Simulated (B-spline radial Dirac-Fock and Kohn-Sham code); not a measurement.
Compton profile of Ra⁶²⁺

System: the Ra⁶²⁺ ion, [Ar] 3d8.

Input of the calculation (task.json; shells as n, l, electrons):

```json
{"items": [{
  "Z": 88,
  "q": 62,
  "cfg": [[1, 0, 2], [2, 0, 2], [2, 1, 6], [3, 0, 2], [3, 1, 6], [3, 2, 8]],
  "A": 226,
  "rrms": 5.7211,
  "do": ["scatter"],
  "s": [0.0, 0.07, 0.09, 0.11, 0.14, 0.17, 0.22, 0.27, 0.33, 0.41, 0.51, 0.63, 0.79, 0.97, 1.21, 1.5, 1.86, 2.3, 2.86, 3.54, 4.4, 5.45, 6.76],
  "pz": [0, 0.1, 0.14, 0.2, 0.28, 0.4, 0.57, 0.81, 1.1, 1.6, 2.3, 3.2, 4.6, 6.5, 9.2, 13.0, 18.0, 26.0, 37.0, 52.0, 74.0],
  "hv_scatter": [1000, 5000, 8047.8, 20000, 30000, 50000, 200000, 500000]
}]}
```

Command: `python xray_run.py task.json out`

Model: the impulse approximation on Dirac-Fock orbitals of the configuration average with a finite nucleus. Program: a radial finite-basis atomic code. pz is in atomic units of momentum; subshell profiles are per electron, for a selection of subshells; open shells are spread over both j values by their weights.

| pz | J total | J 2s1/2 | J 2p1/2 | J 3p1/2 | J 3d5/2 |
| --- | --- | --- | --- | --- | --- |
| 0 | 0.7032 | 0.0283 | 0.0137 | 0.0349 | 0.0252 |
| 0.81 | 0.7018 | 0.0282 | 0.0137 | 0.0349 | 0.0252 |
| 1.1 | 0.7005 | 0.0282 | 0.0137 | 0.0349 | 0.0252 |
| 1.6 | 0.6975 | 0.0281 | 0.0137 | 0.0349 | 0.0252 |
| 2.3 | 0.6913 | 0.0278 | 0.0137 | 0.0348 | 0.0252 |
| 3.2 | 0.6801 | 0.0273 | 0.0137 | 0.0346 | 0.0252 |
| 4.6 | 0.6554 | 0.0264 | 0.0137 | 0.0340 | 0.0252 |
| 6.5 | 0.6091 | 0.0246 | 0.0136 | 0.0319 | 0.0250 |
| 9.2 | 0.5245 | 0.0214 | 0.0135 | 0.0262 | 0.0240 |
| 13 | 0.3950 | 0.0163 | 0.0131 | 0.0158 | 0.0203 |
| 18 | 0.2565 | 0.0101 | 0.0120 | 0.00578 | 0.0132 |
| 26 | 0.1321 | 0.00379 | 0.00924 | 0.00152 | 0.00477 |
| 37 | 0.06007 | 0.00101 | 0.00542 | 0.00133 | 0.000950 |
| 52 | 0.02491 | 0.000689 | 0.00226 | 0.000724 | 0.000118 |
| 74 | 0.009458 | 0.000558 | 0.000630 | 0.000208 | 8.85e-06 |

J(0) = 0.7032. The 3p3/2 subshell gives the largest part, 22 %.

Mean momentum ⟨p⟩ by subshell (a.u.): 1s1/2 102, 2s1/2 36.6, 2p1/2 47.7, 2p3/2 39.4, 3s1/2 19.0, 3p1/2 22.5, 3p3/2 20.2, 3d3/2 24.1, 3d5/2 23.3.
